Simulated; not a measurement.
A set of 12 reactions (hydrogenolysis), with CCSD(T)/CBS values in kJ/mol:

```csv
reaction,ΔE
`COB(F)S` + H₂ → `COBF` + H₂S,36.5
`F[SiH2][SiH](F)Br` + H₂ → `F[SiH2][SiH2]F` + HBr,84.0
`[NH2][AlH][SiH](F)[SiH3]` + H₂ → `[NH2][AlH2]` + `F[SiH2][SiH3]`,-16.2
`[CH3][Al-]1([CH3])[O]C=CC=[O+]1` + H₂ → `[CH3][AlH][CH3]` + `O=C/C=C\O`,243.8
`CC#CCF` + H₂ → `C#CC` + `CF`,-45.8
`CC1=C(O)C1` + H₂ → `OC1=CC1` + CH₄,-51.9
`CCC#CCCCCC` + H₂ → `C#CCCCCC` + `CC`,-39.8
`N[SiH2]C[SiH2]Cl` + H₂ → `C[SiH2]N` + `[SiH3]Cl`,-4.5
`N[SiH2]C[SiH2]Cl` + H₂ → `N[SiH3]` + `C[SiH2]Cl`,-9.5
`CCC#CCCCCC` + H₂ → `CCC#CCCC` + `CC`,-57.3
`C[Si@H](F)[C@@H](F)Cl` + H₂ → `C[SiH2]F` + `FCCl`,-32.1
`FC1CC(F)(F)C1` + H₂ → `FC1(F)CCC1` + H–F,-95.2
```

Isolated molecules relaxed with PBE0-D4/def2-TZVP; ΔE leaves out vibrations. CCSD(T)/CBS adds triple-zeta CCSD(T) − MP2 to the extrapolated MP2 energy (def2 sets, frozen cores). This one scheme is used for every species. Functionals use def2-TZVPP. B3LYP here is the variant with VWN-RPA as its local correlation; programs differ in this. For Br outer-core shells are correlated without core-valence functions, which leaves a few kJ/mol of doubt a bond. Scalar relativity is left out up to krypton. Each species was taken in one conformer, which may not be the lowest.

(1) Give the mean, mean absolute and largest difference (level minus CCSD(T)/CBS, kJ/mol) for: PBE-D4, B3LYP-D4, ωB97X-V, B2PLYP, PBE, PBE0, SCS-MP2/def2-TZVPP, CCSD/def2-TZVPP, CCSD(T)/def2-TZVPP, HF/def2-QZVPP, MP2/def2-QZVPP, HF/CBS(def2), MP2/CBS(def2), CCSD/CBS(def2). (Best estimate.)

The largest T1 diagnostic in the set is 0.018, for `O=C/C=C\O` (customary mark 0.02).

CCSD(T)/CBS is a level of theory with its own doubt, and the functionals carry their triple-zeta basis error, so these figures describe this set and don't rank the functionals.

## Answers

(1) The calculation gave: 
| level | mean | mean absolute | largest |
| --- | --- | --- | --- |
| PBE-D4 | 4.6 | 8.0 | -18.6 |
| B3LYP-D4 | 0.5 | 3.2 | 12.9 |
| ωB97X-V | -0.5 | 3.6 | 15.2 |
| B2PLYP | -5.5 | 6.8 | -11.4 |
| PBE | -2.1 | 8.8 | -30.7 |
| PBE0 | -4.5 | 6.9 | -20.0 |
| SCS-MP2/def2-TZVPP | -2.7 | 3.3 | -10.7 |
| CCSD/def2-TZVPP | -6.1 | 6.2 | -11.9 |
| CCSD(T)/def2-TZVPP | -1.8 | 2.4 | -7.7 |
| HF/def2-QZVPP | -20.2 | 21.5 | -34.9 |
| MP2/def2-QZVPP | 3.5 | 4.9 | 7.5 |
| HF/CBS(def2) | -20.2 | 21.6 | -35.0 |
| MP2/CBS(def2) | 4.4 | 5.7 | 10.9 |
| CCSD/CBS(def2) | -4.3 | 4.3 | -6.1 |

Wall-clock times of runs on species here (2 to 25 atoms): PBE-D4/def2-TZVPP single point (34 runs), 0.1 to 14 s each on 2 to 4 threads, plus one NVIDIA H100 GPU for 4 of the runs; wB97X-V/def2-TZVPP single point (34 runs), 0.15 to 31 s each on 2 to 4 threads, plus one NVIDIA H100 GPU for 4 of the runs; CCSD(T)/def2-TZVPP single point (34 runs), 0.1 s to 5.8 min each on 2 to 4 threads, plus one NVIDIA H100 GPU for 7 of the runs; PBE0-D4/def2-TZVP vibrational analysis (24 runs), 0.15 s to 4.5 min each on 2 to 4 threads. They ran on various AMD EPYC, Arm Neoverse and Intel Xeon processors (where recorded). Some hosts and some GPUs were shared, so the times are rough. The program was a development build.
